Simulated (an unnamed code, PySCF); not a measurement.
Series SiXY, Y = methyl, computed as singlets and as triplets. Isolated molecules, 0 K electronic values unless said otherwise. One relaxed conformer stands for each flexible species; it need not be the lowest. Strings in code marks are SMILES.

Quantity: adiabatic spin-state energy, in kcal/mol. For a triplet the (2e,2o) space is a single restricted open-shell determinant. The restricted reference of `C[Si]F`, `C[Si]Cl` and `C[Si]S` is unstable towards unrestricted orbitals.

Level 1: frozen-core fic-MRCISD+Q@CASSCF(2e,2o)/cc-pVTZ // B3LYP-D3(BJ)/def2-TZVP (unnamed code)
Level 2: r2SCAN/cc-pVTZ // B3LYP-D3(BJ)/def2-TZVP (unnamed code)
Level 3: B3LYP/3-21G // B3LYP-D3(BJ)/def2-TZVP (PySCF)
Level 4: PBE/6-31G* // B3LYP-D3(BJ)/def2-TZVP (PySCF)

| species | level 2 | level 3 | level 4 |
|---|---|---|---|
| `C[Si]S`: multiplicity 3 minus multiplicity 1 | 26.9 | 34.1 | 31.1 |
| `C[Si]Cl`: multiplicity 3 minus multiplicity 1 | 29.0 | 36.5 | 33.4 |
| `C[Si]F`: multiplicity 3 minus multiplicity 1 | 34.4 | 42.9 | 39.8 |

Question: What does level 1 give for each?

Answer: 
- `C[Si]S`: multiplicity 3 minus multiplicity 1: 35.0
- `C[Si]Cl`: multiplicity 3 minus multiplicity 1: 37.5
- `C[Si]F`: multiplicity 3 minus multiplicity 1: 43.3
